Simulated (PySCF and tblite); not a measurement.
Results of a calculation; reference values are marked as such.
4 diastereomers of C9H11F, numbered alike:

```json
{"isomer": "A", "SMILES": "[CH:1]#[C:2][C@H:3]1[CH2:4][CH2:5][C@H:6]2[CH2:7][C@:8]2([F:9])[CH2:10]1", "descriptors (one enantiomer)": "3S, 6S, 8S"}
{"isomer": "B", "SMILES": "[CH:1]#[C:2][C@H:3]1[CH2:4][CH2:5][C@@H:6]2[CH2:7][C@:8]2([F:9])[CH2:10]1", "descriptors (one enantiomer)": "3S, 6R, 8S"}
{"isomer": "C", "SMILES": "[CH:1]#[C:2][C@@H:3]1[CH2:4][CH2:5][C@@H:6]2[CH2:7][C@:8]2([F:9])[CH2:10]1", "descriptors (one enantiomer)": "3R, 6R, 8S"}
{"isomer": "D", "SMILES": "[CH:1]#[C:2][C@@H:3]1[CH2:4][CH2:5][C@H:6]2[CH2:7][C@:8]2([F:9])[CH2:10]1", "descriptors (one enantiomer)": "3R, 6S, 8S"}
```

Each isomer is a Boltzmann average at 298.15 K over at most 2 conformers: GFN2-xTB geometries, energies PBE0/pcSseg-1 (D3(BJ) added where defined), GIAO shieldings PBE0/pcSseg-1, GFN2-xTB thermal terms. Programs: PySCF with density fitting and tblite.

(1) What shifts does each isomer give (ppm; of two unlike H on one atom, a is the less shielded)?

(2) Which carbons tell the isomers apart best?

Unscaled ¹⁹F shifts at such levels can be off by tens of ppm; differences between conformers or isomers are more reliable. Shifts are unscaled: against experiment ¹³C can be off by 15 ppm or more and ¹H by 0.8 ppm.

Answers

(1) 
A: ¹H (against TMS): 2.64 (H3, 1H), 2.63 (H10a, 1H), 2.45 (H4a, 1H), 2.32 (H10b, 1H), 2.21 (H5a, 1H), 1.99 (H5b, 1H), 1.91 (H7a, 1H), 1.91 (H4b, 1H), 1.81 (H7b, 1H), 1.58 (H1, 1H), -0.15 (H6, 1H). ¹³C (against TMS): 93.2 (C2), 78.6 (C8), 76.4 (C1), 42.5 (C10), 34.0 (C4), 31.4 (C7), 28.3 (C3), 22.0 (C5), 19.1 (C6). ¹⁹F (against CFCl3): -184.4 (F9).

B: ¹H (against TMS): 2.50 (H10a, 1H), 2.47 (H5a, 1H), 2.43 (H10b, 1H), 2.05 (H3, 1H), 1.53 (H1, 1H), 1.52 (H6, 1H), 1.45 (H4a, 1H), 1.32 (H4b, 1H), 1.30 (H5b, 1H), 1.25 (H7a, 1H), -0.03 (H7b, 1H). ¹³C (against TMS): 92.2 (C2), 79.1 (C8), 76.2 (C1), 39.3 (C10), 30.9 (C4), 27.1 (C5), 26.7 (C3), 20.5 (C6), 19.3 (C7). ¹⁹F (against CFCl3): -186.9 (F9).

C: ¹H (against TMS): 2.62 (H10a, 1H), 2.52 (H3, 1H), 2.28 (H10b, 1H), 1.98 (H5a, 1H), 1.82 (H5b, 1H), 1.58 (H4a, 1H), 1.53 (H1, 1H), 1.47 (H6, 1H), 1.23 (H7a, 1H), 1.11 (H4b, 1H), 0.52 (H7b, 1H). ¹³C (against TMS): 92.7 (C2), 78.7 (C8), 77.1 (C1), 39.2 (C10), 30.3 (C4), 26.8 (C3), 26.0 (C5), 20.8 (C6), 19.6 (C7). ¹⁹F (against CFCl3): -185.6 (F9).

D: ¹H (against TMS): 2.90 (H10a, 1H), 2.82 (H3, 1H), 2.47 (H5a, 1H), 2.42 (H4a, 1H), 2.14 (H10b, 1H), 1.97 (H5b, 1H), 1.84 (H4b, 1H), 1.82 (H7a, 1H), 1.80 (H7b, 1H), 1.62 (H1, 1H), 1.26 (H6, 1H). ¹³C (against TMS): 97.1 (C2), 78.9 (C8), 75.9 (C1), 42.4 (C10), 31.7 (C4), 29.9 (C7), 28.5 (C3), 20.9 (C5), 17.4 (C6). ¹⁹F (against CFCl3): -189.2 (F9).

(2) C7: 31.4 in A, 19.3 in B, 19.6 in C, 29.9 in D; C5: 22.0 in A, 27.1 in B, 26.0 in C, 20.9 in D; C2: 93.2 in A, 92.2 in B, 92.7 in C, 97.1 in D ppm.

Time and hardware: the run behind this (21 atoms in its input) took 3.9 min of wall time on one thread of AMD EPYC 9R45, with a peak memory of 1.2 GiB. The host was shared, so the time is rough.
